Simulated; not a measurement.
Reaction (ligand exchange at the Si–C bond): `[SiH3]C([SiH3])(Cl)Cl` + `C[O][Hf]([NH2])([OH])[OH]` → `C[O][Hf]([NH2])([OH])[O][SiH3]` + `[SiH3]C(Cl)Cl`

Gas-phase electronic energies from the program, PBE0-D4/def2-TZVP geometries. CBS: MP2 limit from def2 TZ/QZ plus the TZ coupled-cluster correction, frozen cores. Functionals use def2-TZVPP. def2 core potentials past Kr. For Hf outer-core shells are correlated without core-valence functions, which leaves a few kJ/mol of doubt a bond. One conformer a species, not always the lowest.

```json
{"level": "PBE-D4", "ΔE (eV)": "-1.09"}
{"level": "r2SCAN", "ΔE (eV)": "-1.25"}
{"level": "MP2/CBS(def2)", "ΔE (eV)": "-1.21"}
{"level": "CCSD/CBS(def2)", "ΔE (eV)": "-1.29"}
```

Q: What does CCSD(T)/CBS give? (Estimate.)

A: The calculation gave: -1.24 eV. The listed levels differ from it by 0.15, -0.01, 0.03, -0.05 eV.

Largest T1 diagnostic among the species: 0.015.

In def2-TZVPP, CCSD(T) changes the Hartree–Fock value by +0.33 eV (the triples alone add +0.05 eV) and MP2 changes it by +0.36 eV. From PBE to PBE0 (25 % exact exchange), in def2-TZVPP and without D4, ΔE moves by −0.07 eV. The D4 term adds +0.11 eV with B3LYP and +0.06 eV with PBE0; it sums over pairs of atoms, weighted by their polarisabilities, and B3LYP, whose exchange is more repulsive, gets the larger term.

B3LYP here is the variant with VWN-RPA as its local correlation; programs differ in this.

CCSD(T)/CBS has its own doubt, a few kJ/mol and more with outer-core shells, so smaller differences from it don't rank the levels.

Wall times of runs on species here (8 to 16 atoms): PBE0-D4/def2-TZVPP single point (4 runs), 2 to 5.5 s each on 2 to 4 threads, plus one NVIDIA H100 GPU for 2 of the runs; PBE0-D4/def2-TZVP vibrational analysis (3 runs), 85 s to 2.5 min each on 2 threads, plus one NVIDIA H100 GPU for 2 of the runs. They ran on various AMD EPYC, Arm Neoverse and Intel Xeon processors (where recorded). Some hosts and some GPUs were shared, and the program was a development build.
